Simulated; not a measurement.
Molecule: N-[methyl(methylamino)boranyl]methanamine, C₃H₁₁BN₂, net charge 0, singlet state. SMILES: CNB(C)NC

Atoms: C1, N2, B3, C4, N5, C6, H7, H8, H9, H10, H11, H12, H13, H14, H15, H16, H17. Bonds: C1-N2, C1-H7, C1-H8, C1-H9, N2-B3, N2-H10, B3-C4, B3-N5, C4-H11, C4-H12, C4-H13, N5-C6, N5-H14, C6-H15, C6-H16, C6-H17.

Optimised bond lengths (Å) and angles (degrees) at several levels: HF/def2-TZVP with the program; SVWN5/def2-TZVP with the program; wB97X-V/def2-TZVP with the program.

| coordinate | HF/def2-TZVP | SVWN5/def2-TZVP | wB97X-V/def2-TZVP |
|---|---|---|---|
| C1-N2 | 1.442 | 1.430 | ___ |
| C1-H7 | 1.087 | 1.107 | ___ |
| C1-H8 | 1.080 | 1.101 | ___ |
| N2-B3 | 1.417 | 1.412 | ___ |
| N2-H10 | 0.993 | 1.019 | ___ |
| B3-C4 | 1.595 | 1.568 | ___ |
| B3-N5 | 1.418 | 1.413 | ___ |
| C4-H11 | 1.085 | 1.102 | ___ |
| N2-C1-H7 | 111.8 | 112.7 | ___ |
| N2-C1-H8 | 110.3 | 109.3 | ___ |

### Question
Some entries are withheld; supply them.

### Answer

- C1-N2, wB97X-V/def2-TZVP: 1.449
- C1-H7, wB97X-V/def2-TZVP: 1.097
- C1-H8, wB97X-V/def2-TZVP: 1.091
- N2-B3, wB97X-V/def2-TZVP: 1.422
- N2-H10, wB97X-V/def2-TZVP: 1.008
- B3-C4, wB97X-V/def2-TZVP: 1.590
- B3-N5, wB97X-V/def2-TZVP: 1.423
- C4-H11, wB97X-V/def2-TZVP: 1.095
- N2-C1-H7, wB97X-V/def2-TZVP: 111.9
- N2-C1-H8, wB97X-V/def2-TZVP: 109.7
